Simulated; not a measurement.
Values are calculated unless marked as measured or tabulated.
Neutral actinium, configuration [Rn] 7s1 7p2 (not the ground configuration). Level of theory: Dirac Kohn-Sham, PBE, spin-unpolarised, spherical densities, finite nucleus; open shells fill j = l - 1/2 first; Fermi nuclear charge, rms radius 5.6697 fm (a radial shooting solver on a logarithmic mesh with Libxc functionals).

X-ray form factor f0, the Fourier transform of the density (f0(0) = 89):

sin(theta)/lambda (1/angstrom),f0 (electrons)
0.05,86.868
0.1,82.703
0.15,78.539
0.2,74.426
0.25,70.330
0.3,66.414
0.4,59.491
0.5,53.645
0.6,48.562
0.8,40.230
1,33.903
1.25,27.792
1.5,23.017
2,16.900

The calculation behind this took 0.24 s (wall time) on one thread (processor not recorded).
